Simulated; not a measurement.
All-electron atom: Rf3+ in [Hg] 5f14 6p(up 3, down 2) 7s2 (not the ground configuration).

All-electron calculation, scalar-relativistic Kohn-Sham, r2SCAN, spin-polarised, spherical densities, finite nucleus; meta-GGA in the generalised Kohn-Sham scheme; Fermi nuclear charge, rms radius 5.95 fm (estimated from 0.836 A^(1/3) + 0.57 fm). Program: a radial shooting solver on a logarithmic mesh with Libxc functionals.

Energy parts (eV):
part                       energy
total                 -1046624.53
kinetic                1309169.91
electron-nucleus      -2718143.69
Hartree                 378442.04
exchange-correlation    -16092.78

Orbitals (lengths in bohr, moments of r in powers of bohr):
orbital,occ.,eigenvalue (eV),<1/r>,<r>
1s up,1,-157843.1,156.3,0.01124
1s down,1,-157843.0,156.3,0.01124
2s up,1,-31086.43,36.95,0.04711
2s down,1,-31086.40,36.95,0.04711
2p up,3,-24498.47,28.36,0.04576
2p down,3,-24498.41,28.36,0.04576
3s up,1,-8189.008,13.41,0.1221
3s down,1,-8188.988,13.41,0.1221
3p up,3,-6404.227,11.06,0.1294
3p down,3,-6404.203,11.06,0.1294
3d up,5,-5140.828,10.07,0.1187
3d down,5,-5140.797,10.07,0.1187
4s up,1,-2265.648,5.873,0.2614
4s down,1,-2265.580,5.873,0.2614
4p up,3,-1684.627,4.971,0.2872
4p down,3,-1684.562,4.971,0.2872
4d up,5,-1200.709,4.470,0.2967
4d down,5,-1200.636,4.470,0.2967
4f up,7,-724.9146,4.122,0.2851
4f down,7,-724.8460,4.122,0.2851
5s up,1,-563.4060,2.726,0.5272
5s down,1,-563.2113,2.726,0.5273
5p up,3,-376.1651,2.293,0.6010
5p down,3,-376.0360,2.293,0.6009
5d up,5,-206.8663,1.938,0.6889
5d down,5,-206.7176,1.939,0.6883
5f up,7,-51.7583,1.422,0.9240
5f down,7,-51.3284,1.428,0.9200
6s up,1,-112.6556,1.178,1.136
6s down,1,-111.4856,1.184,1.132
6p up,3,-67.0485,0.9173,1.412
6p down,2,-65.6870,0.9163,1.415
7s up,1,-29.9249,0.4805,2.639
7s down,1,-29.8515,0.4768,2.650

The highest occupied level is 7s down at -29.852 eV. Spin moment in Bohr magnetons: 1. The density falls to 0.001 e/bohr^3 at r = 4.06 bohr.

Time and hardware: the calculation behind this needed 0.34 s (wall time) on one thread (processor not recorded).
